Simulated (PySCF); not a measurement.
A species of formula C6H12F2OSi has this rotational fingerprint, computed with PBE0/pcSseg-1 in PySCF (dipole) on a GFN2-xTB geometry, gas phase:

* Rotational constants: A = 2298, B = 597.6, C = 580.1 MHz
* Dipole components: |μa| = 1.40 D, |μb| = 0.38 D, |μc| = 0.08 D
* Inertial defect: -194.47 u·Å²
* κ: -0.98

Task: Which candidate fits, each taken in the one conformer that was computed?
A. `[CH3:1][CH2:2][O:3][C:4]1([CH:5]([F:6])[F:7])[CH2:8][SiH2:9][CH2:10]1` with C1–C2–O3–C4 160°, C2–O3–C4–C5 64°, O3–C4–C5–F6 166°, O3–C4–C8–Si9 -131°, C4–C8–Si9–C10 11°, C8–Si9–C10–C4 -11°, O3–C4–C10–Si9 136°
B. `[OH:1][C@@H:2]1[CH2:3][C@@H:4]([CH2:5][F:6])[SiH2:7][C@@H:8]1[CH2:9][F:10]` with H–O1–C2–C3 -54°, C3–C4–C5–F6 67°, Si7–C8–C9–F10 57°, O1–C2–C3–C4 -61°, C2–C3–C4–C5 -154°, C3–C4–Si7–C8 1°, C4–Si7–C8–C9 148°
C. `[CH3:1][C@@H:2]1[CH2:3][SiH2:4][C@@H:5]([O:6][CH:7]([F:8])[F:9])[CH2:10]1` with Si4–C5–O6–C7 -176°, C5–O6–C7–F8 -95°, C1–C2–C3–Si4 -161°, C2–C3–Si4–C5 13°, C3–Si4–C5–O6 -104°, Si4–C5–C10–C2 -39°
D. `[CH3:1][O:2][SiH2:3][C@@:4]1([F:5])[CH2:6][CH2:7][C@@H:8]([F:9])[CH2:10]1` with C1–O2–Si3–C4 177°, O2–Si3–C4–F5 -68°, Si3–C4–C6–C7 159°, C4–C6–C7–C8 -39°, C6–C7–C8–F9 -88°, C7–C8–C10–C4 -10°

Result: D. It is CO[SiH2][C@@]1(F)CC[C@@H](F)C1, a near-prolate asymmetric top, point group C1. The candidates at the same level (rigid rotor, commonest isotopes):

```json
{"SMILES": "O[C@@H]1C[C@@H](CF)[SiH2][C@@H]1CF", "A (MHz)": "1744", "B (MHz)": "764.8", "C (MHz)": "627.9", "μa (D)": "1.76", "μb (D)": "3.73", "μc (D)": "0.08", "Δ (u·Å²)": "-145.63", "point group": "C1", "rotor": "asymmetric top"}
{"SMILES": "CCOC1(C(F)F)C[SiH2]C1", "A (MHz)": "1561", "B (MHz)": "865.7", "C (MHz)": "660.7", "μa (D)": "0.68", "μb (D)": "0.84", "μc (D)": "0.03", "Δ (u·Å²)": "-142.69", "point group": "C1", "rotor": "asymmetric top"}
{"SMILES": "C[C@@H]1C[SiH2][C@@H](OC(F)F)C1", "A (MHz)": "1691", "B (MHz)": "741.1", "C (MHz)": "566.8", "μa (D)": "2.47", "μb (D)": "0.27", "μc (D)": "1.99", "Δ (u·Å²)": "-89.24", "point group": "C1", "rotor": "asymmetric top"}
{"SMILES": "CO[SiH2][C@@]1(F)CC[C@@H](F)C1", "A (MHz)": "2298", "B (MHz)": "597.6", "C (MHz)": "580.1", "μa (D)": "1.40", "μb (D)": "0.38", "μc (D)": "0.08", "Δ (u·Å²)": "-194.47", "point group": "C1", "rotor": "near-prolate asymmetric top"}
```

`CCOC1(C(F)F)C[SiH2]C1` has B 45 % too high; `O[C@@H]1C[C@@H](CF)[SiH2][C@@H]1CF` has B 28 % too high; `C[C@@H]1C[SiH2][C@@H](OC(F)F)C1` has A 26 % too low. No structure here is proved a minimum.

Run times: 4 timed runs behind this (PBE0/pcSseg-1 NMR shielding; inputs of 22 atoms) took 2.2 to 2.8 min of wall time each, on one thread of Intel Xeon at 2.5 GHz. The hosts were shared with other jobs.
